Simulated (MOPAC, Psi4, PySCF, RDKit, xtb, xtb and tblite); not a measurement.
Two geometries of SMILES CC(C)/C=C\B(O)O (C5H11BO2), relaxed at GFN2-xTB with one dihedral held; other torsions can differ between them too.

Structure A

```
19

C     -1.5006     0.4673     1.6520
C     -0.9957     0.3176     0.2152
C     -2.1402    -0.0239    -0.7402
C      0.1024    -0.7112     0.1310
C      0.0037    -1.9944     0.4616
B     -1.1871    -2.7823     1.1375
O     -2.3516    -3.0117     0.4936
O     -1.0530    -3.3270     2.3850
H     -2.2559     1.2483     1.7083
H     -1.9406    -0.4665     1.9931
H     -0.6807     0.7286     2.3181
H     -0.5750     1.2834    -0.0909
H     -2.9206     0.7317    -0.6768
H     -2.5596    -0.9928    -0.4915
H     -1.7754    -0.0600    -1.7644
H      1.0386    -0.3446    -0.2758
H      0.9002    -2.5953     0.3307
H     -2.9676    -3.5451     0.9987
H     -0.2235    -3.1662     2.8302
```

Structure B

```
19

C     -1.3273     0.7211     1.5842
C     -0.8557     0.3147     0.1895
C     -2.0560     0.1586    -0.7517
C     -0.1116    -0.9836     0.2391
C      0.8711    -1.3502    -0.5823
B      1.5350    -0.5197    -1.7385
O      1.1046     0.7169    -2.0785
O      2.5863    -1.0218    -2.4575
H     -1.8519     1.6731     1.5449
H     -2.0054    -0.0271     1.9911
H     -0.4808     0.8235     2.2601
H     -0.1998     1.0846    -0.2212
H     -2.6278     1.0830    -0.7882
H     -2.7098    -0.6409    -0.4075
H     -1.7096    -0.0787    -1.7536
H     -0.4663    -1.6784     0.9940
H      1.2800    -2.3466    -0.4307
H      1.6079     1.1008    -2.7982
H      2.8840    -1.8947    -2.2091
```

Q: Which is lower in energy at the level PBE0-D3(BJ)/def2-SVP // GFN2-xTB (Psi4), and by how much?

A: B is lower, by 4.12 kcal/mol (dihedral C1–C2–C4–C5: 60° in A, -150° in B).

E(B) − E(A) in kcal/mol at the other levels, on the same two geometries: GFN2-xTB (xtb and tblite) -2.40; PBE0/def2-SVP // GFN2-xTB (Psi4) -4.64; PBE/def2-SVP // GFN2-xTB (Psi4) -4.59; PBE-D3(BJ)/def2-SVP // GFN2-xTB (Psi4) -4.05; UFF // GFN2-xTB (RDKit) -10.92; PM7, restricted, heats of formation // GFN2-xTB (MOPAC) -2.76; AM1, restricted, heats of formation // GFN2-xTB (MOPAC) -2.71; GFN1-xTB // GFN2-xTB (xtb) -2.94; restricted B3LYP/6-31G*, spherical d, density fitting // GFN2-xTB (PySCF) -5.34; restricted MP2 (frozen core)/6-31G*, spherical d // GFN2-xTB (PySCF) -4.32.
